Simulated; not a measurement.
CH₅GaOSn. Total charge 0; spin multiplicity 1. Sn: def2 effective core potential. The bonds changed during the relaxation, so this is another structure than the one it started from. The geometry is a stationary point of PBE0-D4/def2-TZVP.

```xyz
9

O     0.998   -2.757   -0.779
C     1.155   -1.681   -0.503
Ga    1.241    0.408    0.044
Sn   -1.370    0.668    0.246
H     1.932    0.915   -1.272
H     2.067    0.217    1.366
H    -1.783    2.270    0.683
H    -2.189    0.325   -1.219
H    -2.052   -0.363    1.434
```

(1) What is the dipole moment at r2SCAN/def2-TZVPP? (Best estimate.)

(2) And with PBE, B3LYP, ωB97M-V? (An estimate is asked.)

(3) Give the Mulliken charges with r2SCAN, B3LYP, PBE in def2-TZVPP. (An estimate is asked.)

Results:

(1) Computed: 1.71 D, with components (0.72, -1.49, -0.43) D in this frame, pointing from negative to positive charge.

(2) Computed: PBE 1.64 D, B3LYP 1.82 D, ωB97M-V 2.14 D.

(3) The calculation gave: 
```csv
atom,r2SCAN,B3LYP,PBE
O1,0.01,0.04,0.07
C2,0.14,0.13,0.08
Ga3,0.09,0.03,0.00
Sn4,0.25,0.31,0.25
H5,-0.06,-0.05,-0.03
H6,-0.06,-0.05,-0.03
H7,-0.12,-0.13,-0.11
H8,-0.12,-0.13,-0.11
H9,-0.12,-0.13,-0.11
```

B3LYP here is the variant with VWN-RPA as its local correlation; programs differ in this.

Wall-clock times of runs on this molecule (9 atoms): PBE0-D4/def2-TZVPP single point, 1.6 s; B97M-V/def2-TZVPP single point, 3.7 s; wB97M-V/def2-TZVPP single point, 5.5 s; PBE0-D4/def2-TZVP vibrational analysis, 73 s; PBE0-D4/def2-TZVP relaxation, 2.7 min. They ran on 4 threads of Intel Xeon 6975P-C. The hosts were shared with other jobs. The program was a development build.
